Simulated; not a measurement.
Reactions of AlH6NSeSi, SMILES `[SiH3][NH][AlH][SeH]`.

Calculated with an electronic-structure code (gas phase, PBE0-D4/def2-TZVP geometries, no zero-point term in ΔE). CBS: MP2 limit from def2 TZ/QZ plus the TZ coupled-cluster correction, frozen cores. This one scheme is used for every species. Elements past krypton have def2 core potentials. For Ge, Se, Te outer-core shells are correlated without core-valence functions, which leaves a few kJ/mol of doubt a bond. Scalar relativity is left out up to krypton. Each species was taken in one conformer, which may not be the lowest.

Question: Order these by ΔE at CCSD(T)/CBS, lowest first. (An estimate is asked.)
A. `[SiH3][NH][AlH][SeH]` + `C=CCO` → `C=C([SeH])CO` + `[AlH2][NH][SiH3]`
B. `[SiH3][NH][AlH][SeH]` + `[OH][GeH2][CH2]Cl` → `Cl[CH2][AlH][SeH]` + `[OH][GeH2][NH][SiH3]`
C. `[SiH3][NH][AlH][SeH]` + ethane → `C[CH2][AlH][SeH]` + `N[SiH3]`
D. `[SiH3][NH][AlH][SeH]` + NH₃ → `[NH2][AlH][SeH]` + `N[SiH3]`
E. `[SiH3][NH][AlH][SeH]` + H₂O → `[OH][AlH][NH][SiH3]` + H₂Se
F. `[SiH3][NH][AlH][SeH]` + HCl → `[SiH3][NH][AlH][Cl]` + H₂Se
G. `[SiH3][NH][AlH][SeH]` + H₂ → `[AlH2][SeH]` + `N[SiH3]`
H. `[SiH3][NH][AlH][SeH]` + H₂Te → `[SiH3][NH][AlH][TeH]` + H₂Se

Answer: F (-0.42 eV), E (-0.08 eV), H (+0.04 eV), D (+0.15 eV), B (+0.69 eV), G (+0.92 eV), C (+1.21 eV), A (+1.72 eV).

Largest T1 diagnostic: 0.012, for `[OH][AlH][NH][SiH3]`.

Wall times of runs on species here (2 to 11 atoms): PBE0-D4/def2-TZVP relaxation (21 runs), 0.15 to 67 s each; PBE0-D4/def2-TZVP vibrational analysis (17 runs), 0.15 s to 3.4 min each. They ran on 2 to 4 threads of various AMD EPYC, Arm Neoverse and Intel Xeon processors (where recorded). Some hosts were shared, and the program was a development build.
